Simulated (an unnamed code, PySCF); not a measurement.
Energy difference R1 → P1, each structure at its B3LYP-D3(BJ)/def2-TZVP stationary point, reached from a drawn start; harmonic modes at that level show minima.
R1, H8O2Si2 (SMILES O.[SiH3]O[SiH3]) (charge 0, multiplicity 1):
```xyz
12

Si     1.2508     1.0023     0.2581
O     -0.1811     0.1917     0.0903
Si    -1.7841     0.4880    -0.1669
H      1.9273     1.0993    -1.0513
H      0.9764     2.3622     0.7789
H      2.0884     0.2554     1.2170
H     -2.5194    -0.7539     0.1452
H     -2.0096     0.8709    -1.5782
H     -2.2346     1.5860     0.7185
O      0.9522    -2.4731    -0.4916
H      1.1204    -2.9247     0.3412
H      0.4133    -1.7042    -0.2614
```
P1, H8O2Si2 (SMILES O[SiH3].O[SiH3]) (charge 0, multiplicity 1):
```xyz
12

Si    -1.670     0.273    -0.014
O     -3.291     0.064     0.269
H     -1.371     0.072    -1.454
H     -1.386     1.655     0.403
H     -0.882    -0.704     0.775
H     -3.681    -0.792     0.078
Si     2.222    -0.300     0.294
O      1.236     0.754    -0.521
H      1.934    -1.707    -0.074
H      3.649    -0.025    -0.002
H      1.946    -0.081     1.725
H      1.295     0.791    -1.479
```

P less R. No zero-point or thermal terms. One arrangement of each flexible species, with no search for the lowest. No counterpoise correction.

Correlated levels freeze the cores.

Codes used: the unnamed code with Gaussian orbitals; PySCF for the D3/D4 terms. No computed number here is a measurement.

PBE/def2-TZVPPD gives 4.66 kcal/mol for the reaction energy.

Question: Where do these levels fall relative to PBE: PBE-D3(BJ)/def2-TZVPPD, r2SCAN/def2-TZVPPD, PBE0/def2-TZVPPD, wB97M-V/def2-TZVPPD, B2PLYP/def2-TZVPPD, MP2/aug-cc-pV(Q+d)Z, CCSD(T)/aug-cc-pV(T+d)Z.

Answer: PBE-D3(BJ)/def2-TZVPPD 0.19; r2SCAN/def2-TZVPPD 0.24; PBE0/def2-TZVPPD 0.33; wB97M-V/def2-TZVPPD 0.25; B2PLYP/def2-TZVPPD 0.99; MP2/aug-cc-pV(Q+d)Z 1.32; CCSD(T)/aug-cc-pV(T+d)Z 1.22 kcal/mol. 7 of 7 lie above PBE; the widest gap is to MP2/aug-cc-pV(Q+d)Z.
